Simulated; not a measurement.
The plutonium ion Pu+, 93 electrons, occupied as [Rn] 5f6.25 7s0.75 (fractional occupations, a model configuration).

Calculated with a radial shooting solver on a logarithmic mesh with Libxc functionals: Dirac Kohn-Sham, PBE, spin-unpolarised, spherical densities, finite nucleus; open shells fill j = l - 1/2 first; Fermi nuclear charge, rms radius 5.8948 fm.

Energy parts (hartree):
total: -29669.5310
kinetic: 36705.5929
electron-nucleus: -76904.4260
Hartree: 11027.4062
exchange-correlation: -498.1042

Orbitals (lengths in bohr, moments of r in powers of bohr; <r^-3> diverges for s and p1/2; r(max) is where P^2 peaks):
[
 {"orbital": "1s1/2", "occ.": "2", "eigenvalue (hartree)": "-4478.752", "<1/r>": "127.3", "r(max)": "0.007818", "<r^-3>": "-"},
 {"orbital": "2s1/2", "occ.": "2", "eigenvalue (hartree)": "-843.4603", "<1/r>": "32.34", "r(max)": "0.04700", "<r^-3>": "-"},
 {"orbital": "2p1/2", "occ.": "2", "eigenvalue (hartree)": "-814.9176", "<1/r>": "32.34", "r(max)": "0.03331", "<r^-3>": "-"},
 {"orbital": "2p3/2", "occ.": "4", "eigenvalue (hartree)": "-658.3348", "<1/r>": "23.36", "r(max)": "0.04250", "<r^-3>": "38220"},
 {"orbital": "3s1/2", "occ.": "2", "eigenvalue (hartree)": "-214.4551", "<1/r>": "11.75", "r(max)": "0.1328", "<r^-3>": "-"},
 {"orbital": "3p1/2", "occ.": "2", "eigenvalue (hartree)": "-201.2355", "<1/r>": "11.66", "r(max)": "0.1227", "<r^-3>": "-"},
 {"orbital": "3p3/2", "occ.": "4", "eigenvalue (hartree)": "-164.9546", "<1/r>": "9.287", "r(max)": "0.1409", "<r^-3>": "9569"},
 {"orbital": "3d3/2", "occ.": "4", "eigenvalue (hartree)": "-143.8065", "<1/r>": "9.191", "r(max)": "0.1081", "<r^-3>": "1707"},
 {"orbital": "3d5/2", "occ.": "6", "eigenvalue (hartree)": "-136.5314", "<1/r>": "8.722", "r(max)": "0.1130", "<r^-3>": "1297"},
 {"orbital": "4s1/2", "occ.": "2", "eigenvalue (hartree)": "-55.38266", "<1/r>": "5.039", "r(max)": "0.2951", "<r^-3>": "-"},
 {"orbital": "4p1/2", "occ.": "2", "eigenvalue (hartree)": "-49.34089", "<1/r>": "4.932", "r(max)": "0.2907", "<r^-3>": "-"},
 {"orbital": "4p3/2", "occ.": "4", "eigenvalue (hartree)": "-39.77983", "<1/r>": "4.116", "r(max)": "0.3258", "<r^-3>": "2555"},
 {"orbital": "4d3/2", "occ.": "4", "eigenvalue (hartree)": "-30.10850", "<1/r>": "3.938", "r(max)": "0.3132", "<r^-3>": "429.4"},
 {"orbital": "4d5/2", "occ.": "6", "eigenvalue (hartree)": "-28.36135", "<1/r>": "3.774", "r(max)": "0.3232", "<r^-3>": "317.3"},
 {"orbital": "4f5/2", "occ.": "6", "eigenvalue (hartree)": "-15.63797", "<1/r>": "3.515", "r(max)": "0.2735", "<r^-3>": "79.38"},
 {"orbital": "4f7/2", "occ.": "8", "eigenvalue (hartree)": "-15.17420", "<1/r>": "3.453", "r(max)": "0.2779", "<r^-3>": "74.08"},
 {"orbital": "5s1/2", "occ.": "2", "eigenvalue (hartree)": "-12.46191", "<1/r>": "2.250", "r(max)": "0.6099", "<r^-3>": "-"},
 {"orbital": "5p1/2", "occ.": "2", "eigenvalue (hartree)": "-10.07133", "<1/r>": "2.139", "r(max)": "0.6260", "<r^-3>": "-"},
 {"orbital": "5p3/2", "occ.": "4", "eigenvalue (hartree)": "-7.75340", "<1/r>": "1.833", "r(max)": "0.6981", "<r^-3>": "616.3"},
 {"orbital": "5d3/2", "occ.": "4", "eigenvalue (hartree)": "-4.23859", "<1/r>": "1.610", "r(max)": "0.7506", "<r^-3>": "86.22"},
 {"orbital": "5d5/2", "occ.": "6", "eigenvalue (hartree)": "-3.89449", "<1/r>": "1.547", "r(max)": "0.7741", "<r^-3>": "62.67"},
 {"orbital": "5f5/2", "occ.": "6", "eigenvalue (hartree)": "-0.26495", "<1/r>": "0.9642", "r(max)": "0.9882", "<r^-3>": "6.595"},
 {"orbital": "5f7/2", "occ.": "0.25", "eigenvalue (hartree)": "-0.22898", "<1/r>": "0.9277", "r(max)": "1.010", "<r^-3>": "5.856"},
 {"orbital": "6s1/2", "occ.": "2", "eigenvalue (hartree)": "-1.96670", "<1/r>": "0.9352", "r(max)": "1.300", "<r^-3>": "-"},
 {"orbital": "6p1/2", "occ.": "2", "eigenvalue (hartree)": "-1.28358", "<1/r>": "0.8228", "r(max)": "1.420", "<r^-3>": "-"},
 {"orbital": "6p3/2", "occ.": "4", "eigenvalue (hartree)": "-0.92775", "<1/r>": "0.6908", "r(max)": "1.628", "<r^-3>": "88.84"},
 {"orbital": "7s1/2", "occ.": "0.75", "eigenvalue (hartree)": "-0.31507", "<1/r>": "0.3262", "r(max)": "3.354", "<r^-3>": "-"}
]

The highest occupied level is 5f7/2 at -6.231 eV. The electron density at the nucleus is 7.244e+06 e/bohr^3. Summed over all electrons, <r^2> = 72.25 bohr^2, which gives a Langevin (diamagnetic) susceptibility term of -57.2 x 10^-6 cm^3/mol.

Timing: the run behind this took 0.19 s of wall time on one thread of Arm Neoverse V2. The host was shared with other jobs.
